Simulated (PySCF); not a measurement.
Isomers of C3H8BNO, mass 85.070 u with the commonest isotopes. Theory: PBE0-D3(BJ)/def2-SVP geometry optimisation, gas phase (PySCF). One conformer each, none proved a minimum here; rigid rotors.

Question: Order these by rotational constant A, largest first.
A. `[CH3:1][O+:2]([CH3:3])[BH2-:4][C:5]#[N:6]` with C1–O2–B4–C5 169°
B. `[NH2:1][BH:2][O:3][CH:4]1[CH2:5][CH2:6]1` with N1–B2–O3–C4 -2°, B2–O3–C4–C5 148°
C. `[CH2:1]=[C:2]1[CH2:3][NH2+:4][BH2-:5][O:6]1` with C1–C2–C3–N4 -157°, C2–C3–N4–B5 -35°, C3–N4–B5–O6 36°, N4–B5–O6–C2 -24°

Answer: B (8375 MHz), A (7667 MHz), C (6862 MHz).

Question: Order these by dipole moment, smallest first.
A. `[NH2:1][BH:2][O:3][CH:4]1[CH2:5][CH2:6]1` with N1–B2–O3–C4 -2°, B2–O3–C4–C5 148°
B. `[CH2:1]=[C:2]1[CH2:3][NH2+:4][BH2-:5][O:6]1` with C1–C2–C3–N4 -157°, C2–C3–N4–B5 -35°, C3–N4–B5–O6 36°, N4–B5–O6–C2 -24°
C. `[CH3:1][O+:2]([CH3:3])[BH2-:4][C:5]#[N:6]` with C1–O2–B4–C5 169°

Answer: A (2.68 D), B (5.81 D), C (7.37 D).

Question: Order these by rotational constant C, largest first.
A. `[NH2:1][BH:2][O:3][CH:4]1[CH2:5][CH2:6]1` with N1–B2–O3–C4 -2°, B2–O3–C4–C5 148°
B. `[CH2:1]=[C:2]1[CH2:3][NH2+:4][BH2-:5][O:6]1` with C1–C2–C3–N4 -157°, C2–C3–N4–B5 -35°, C3–N4–B5–O6 36°, N4–B5–O6–C2 -24°
C. `[CH3:1][O+:2]([CH3:3])[BH2-:4][C:5]#[N:6]` with C1–O2–B4–C5 169°

Answer: B (2457 MHz), A (2072 MHz), C (1778 MHz).

| SMILES | point group | Ia (u·Å²) | Ib (u·Å²) | Ic (u·Å²) | κ | μa (D) | μb (D) | μc (D) |
| --- | --- | --- | --- | --- | --- | --- | --- | --- |
| NBOC1CC1 | C1 | 60.34 | 206.30 | 243.93 | -0.88 | 0.02 | 2.57 | 0.75 |
| C[O+](C)[BH2-]C#N | C1 | 65.91 | 239.70 | 284.27 | -0.89 | 7.19 | 1.63 | 0.02 |
| C=C1C[NH2+][BH2-]O1 | C1 | 73.65 | 147.63 | 205.71 | -0.56 | 1.82 | 5.43 | 1.02 |

Timing: 3 timed runs behind this (PBE0-D3(BJ)/def2-SVP geometry optimisation; inputs of 14 atoms) took 31 to 87 s of wall time each, on one thread of Arm Neoverse N1 or Arm Neoverse V1. The hosts were shared with other jobs.
